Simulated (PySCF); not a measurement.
Two species compared at the same levels of theory.

First species: C₆H₆N₂Si.
Cartesian coordinates in Å at the GFN2-xTB level; atoms count from 1:
```
atom  x, y, z in Å
C1    -1.330   -2.024   -0.644
C2    -0.490   -1.020   -0.418
C3    -0.903    0.285    0.071
C4    -2.283    0.468    0.355
N5    -3.391    0.650    0.588
C6    -0.075    1.331    0.268
Si7    1.778    1.374   -0.061
C8     2.548   -0.074    0.840
N9     3.023   -0.964    1.383
H10   -0.982   -2.977   -1.004
H11   -2.390   -1.927   -0.477
H12    0.572   -1.137   -0.589
H13   -0.522    2.247    0.636
H14    2.087    1.184   -1.481
H15    2.352    2.591    0.511
```

Second species: C₃H₁₀N₂SSi.
SMILES: `[H]/N=C/[C@H](C)N[SiH2]S`

Levels: CAM-B3LYP/def2-SVPD for dipole moment, HOMO energy, LUMO energy, HOMO–LUMO gap, static isotropic polarisability and electronic spatial extent ⟨r²⟩ about the centre of nuclear charge; TDDFT CAM-B3LYP/def2-SVPD for lowest singlet excitation; TDA CAM-B3LYP/def2-SVPD for lowest triplet excitation (Tamm–Dancoff); GFN2-xTB for rotational constant A and rotational constant C. Geometries: GFN2-xTB. Each species is one conformer at its optimised geometry, gas phase, non-relativistic unless stated. Electronic properties by PySCF.

The conformers computed, where there is a choice (atom-mapped SMILES and torsion angles):
- `[CH2:1]=[CH:2]/[C:3]([C:4]#[N:5])=[CH:6]\[SiH2:7][C:8]#[N:9]`: C1–C2–C3–C4 2°, C3–C6–Si7–C8 -53°
- `[H]/[N:4]=[CH:3]/[C@H:2]([CH3:1])[NH:5][SiH2:6][SH:7]`: C1–C2–C3–N4 119°, C1–C2–N5–Si6 150°, C2–N5–Si6–S7 -51°, H–S7–Si6–N5 -55°

(1) Which has the higher ⟨r²⟩?

(2) Which of the two has the higher HOMO energy, and by how much?

(3) Which has the higher dipole moment?

(4) Which of the two has the higher T1 energy, and by how much?

(5) Which has the higher LUMO energy?

(6) Which of the two has the higher HOMO–LUMO gap, and by how much?

(7) Which of the two has the higher S1 energy, and by how much?

(8) Which of the two has the higher rotational constant C, and by how much?

Answers

(1) The first: 1661 bohr² against 1379 bohr², a difference of 282 bohr².

(2) The second: -8.44 eV against -9.17 eV, a difference of 0.73 eV.

(3) The first: 3.34 D against 2.87 D, a difference of 0.47 D.

(4) The second: 4.58 eV against 2.82 eV, a difference of 1.76 eV.

(5) The second: 0.77 eV against -1.67 eV, a difference of 2.44 eV.

(6) The second: 9.21 eV against 7.50 eV, a difference of 1.71 eV.

(7) The second: 5.36 eV against 5.11 eV, a difference of 0.25 eV.

(8) The second: 0.896 GHz against 0.669 GHz, a difference of 0.227 GHz.

On the first: S1 lies 2.39 eV below the HOMO–LUMO gap; its leading configuration is HOMO→LUMO, weight 0.97. The principal polarisabilities are 74.0, 106.7 and 140.1 au; their mean is the isotropic value.

On the second: The vertical singlet–triplet gap S1 − T1 is 0.78 eV (TDDFT singlet less Tamm–Dancoff triplet; S1: HOMO−2→LUMO, weight 0.73; T1: HOMO−2→LUMO, weight 0.78).

Time and hardware: of two timed runs behind this (TDDFT CAM-B3LYP/def2-SVPD; inputs of 15 to 17 atoms), the shorter needed 86 s of wall time and the longer 2 min, on one thread of Arm Neoverse N1 or Arm Neoverse V1. The hosts were shared, so the times are rough.
